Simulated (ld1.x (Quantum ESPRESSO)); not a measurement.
## Which change was made? (Pt, TM)

```
Element                 : Pt
Generator               : ld1.x (Quantum ESPRESSO) 7.5
Type                    : norm-conserving Troullier–Martins (Kleinman–Bylander form)
Functional              : PBEsol
Relativity              : scalar-relativistic
Frozen core             : [Xe] 4f14
Valence charge          : 10
Reference configuration : 5d9 6s1 6p0
Partial waves           : 6s (bound): rc 2.05 bohr; 5d (bound): rc 1.80 bohr; 6p (bound, empty): rc 3.85 bohr
Local potential         : the p channel
Core correction         : none
```

Cutoffs, loose and tight: the cutoffs (Ry, on a coarse ladder) from which the occupation-weighted sum of valence levels, in a spherical-Bessel basis at the reference potential, stays within 10 and 1 mRy of its value at 400 Ry. They do not see the model core or the augmentation charge, which bear on the density cutoff. Test errors are all-electron minus pseudo excitation energies from the reference, over the configurations 5d9 6s0 6p0; 5d8 6s0 6p0; 5d7 6s0 6p0; 5d9 6s0.5 6p0; 5d6 6s0 6p0; 5d10 6s0 6p0; 5d8 6s1 6p0; variants that change the core or the reference have their own tests.

The base gives: outcome: generated; cutoff, loose: 40 Ry; cutoff, tight: 50 Ry; bound ghosts: none; largest test error (meV): -1321.

Task: After one change the result is: outcome: generated; cutoff, loose: 40 Ry; cutoff, tight: 50 Ry; bound ghosts: none; largest test error (meV): -1964. Which change was it?
A. reference 5d10 6s0 6p0
B. type ultrasoft; waves now 6s (bound): rcut 1.80, rcutus 2.05 bohr; 6s channel at 0.7 Ry: rcut 1.80, rcutus 2.05 bohr; 6p (bound): rcut 3.35, rcutus 3.85 bohr; 6p channel at 2.95 Ry: rcut 3.35, rcutus 3.85 bohr; 5d (bound): rcut 1.55, rcutus 1.80 bohr; 5d channel at 0.7 Ry: rcut 1.55, rcutus 1.80 bohr; local potential all-electron potential smoothed inside 3.15 bohr (lloc = -1); augmentation PSQ, inside the norm-conserving radii
C. core [Kr] 4d10 4f14, valence charge 18; reference 5s2 5p6 5d9 6s1 6p0; waves now 5s (bound): rc 1.25 bohr; 5p (bound): rc 1.90 bohr; 5d (bound): rc 2.10 bohr; local potential the d channel
D. local potential all-electron potential smoothed inside 3.05 bohr (lloc = -1)

Result: A. The others give: type ultrasoft; waves now 6s (bound): rcut 1.80, rcutus 2.05 bohr; 6s channel at 0.7 Ry: rcut 1.80, rcutus 2.05 bohr; 6p (bound): rcut 3.35, rcutus 3.85 bohr; 6p channel at 2.95 Ry: rcut 3.35, rcutus 3.85 bohr; 5d (bound): rcut 1.55, rcutus 1.80 bohr; 5d channel at 0.7 Ry: rcut 1.55, rcutus 1.80 bohr; local potential all-electron potential smoothed inside 3.15 bohr (lloc = -1); augmentation PSQ, inside the norm-conserving radii → outcome: failed: chargeps: negative rho | core [Kr] 4d10 4f14, valence charge 18; reference 5s2 5p6 5d9 6s1 6p0; waves now 5s (bound): rc 1.25 bohr; 5p (bound): rc 1.90 bohr; 5d (bound): rc 2.10 bohr; local potential the d channel → outcome: generated, misses its reference levels by 0.63 eV; cutoff, loose: 100 Ry; cutoff, tight: 180 Ry; bound ghosts: s; largest test error (meV): +1768 | local potential all-electron potential smoothed inside 3.05 bohr (lloc = -1) → outcome: generated; cutoff, loose: 40 Ry; cutoff, tight: 50 Ry; bound ghosts: none; largest test error (meV): -696.

Run times: 5 timed runs behind this (1 unconverged or failed) lasted 0.57 to 6.7 s of wall time each (median 3.9 s), on one thread (processor not recorded).
